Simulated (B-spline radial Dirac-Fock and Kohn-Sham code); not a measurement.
**Magnetic form factor of the 5f shell of Pa**

System: neutral protactinium, [Rn] 5f2 7s2 7p1 (not the ground configuration).

The run's input, task.json:

```json
{"items": [{
  "Z": 91,
  "q": 0,
  "cfg": [[1, 0, 2], [2, 0, 2], [2, 1, 6], [3, 0, 2], [3, 1, 6], [3, 2, 10], [4, 0, 2], [4, 1, 6], [4, 2, 10], [4, 3, 14], [5, 0, 2], [5, 1, 6], [5, 2, 10], [5, 3, 2], [6, 0, 2], [6, 1, 6], [7, 0, 2], [7, 1, 1]],
  "A": 231,
  "rrms": 5.6995,
  "do": ["scatter"],
  "s": [0.0, 0.05, 0.1, 0.15, 0.2, 0.25, 0.3, 0.35, 0.4, 0.45, 0.5, 0.6, 0.7, 0.8, 0.9, 1.0, 1.1, 1.2, 1.4, 1.6, 1.8, 2.0, 2.5, 3.0, 3.5, 4.0, 5.0, 6.0],
  "pz": [0, 0.1, 0.2, 0.3, 0.4, 0.5, 0.6, 0.8, 1.0, 1.2, 1.4, 1.6, 1.8, 2.0, 2.5, 3.0, 4.0, 5.0, 7.0, 10.0, 15.0, 20.0, 30.0, 40.0, 60.0, 100.0],
  "hv_scatter": [1000, 2000, 5000, 8047.8, 10000, 20000, 30000, 200000]
}]}
```

Run with: `python xray_run.py task.json out`

Calculated with a B-spline atomic structure program, using configuration-average Dirac-Fock orbitals. ⟨j_K⟩ is the integral of the 5f radial density with the spherical Bessel function j_K(4πsr), s = sin θ/λ.

```csv
s (Å⁻¹),⟨j0⟩,⟨j2⟩,⟨j4⟩,⟨j6⟩
0,1.0000,0.0000,0.0000,0.0000
0.05,0.9502,0.0196,0.0002,0.0000
0.1,0.8187,0.0686,0.0028,0.0001
0.15,0.6458,0.1256,0.0109,0.0008
0.2,0.4702,0.1724,0.0252,0.0030
0.25,0.3167,0.2003,0.0433,0.0073
0.3,0.1955,0.2089,0.0620,0.0137
0.35,0.1070,0.2019,0.0785,0.0217
0.4,0.0469,0.1843,0.0911,0.0303
0.45,0.0093,0.1607,0.0992,0.0388
0.5,-0.0117,0.1349,0.1029,0.0464
0.6,-0.0227,0.0856,0.0993,0.0577
0.7,-0.0145,0.0469,0.0862,0.0629
0.8,-0.0018,0.0209,0.0690,0.0626
0.9,0.0089,0.0057,0.0516,0.0583
1,0.0158,-0.0016,0.0362,0.0516
1.1,0.0189,-0.0038,0.0237,0.0436
1.2,0.0191,-0.0031,0.0142,0.0355
1.4,0.0150,0.0015,0.0031,0.0211
1.6,0.0090,0.0059,-0.0008,0.0107
```

Radial moments of the shell: ⟨r²⟩ = 2.791, ⟨r⁴⟩ = 16.94, ⟨r⁶⟩ = 207.3 in powers of bohr.
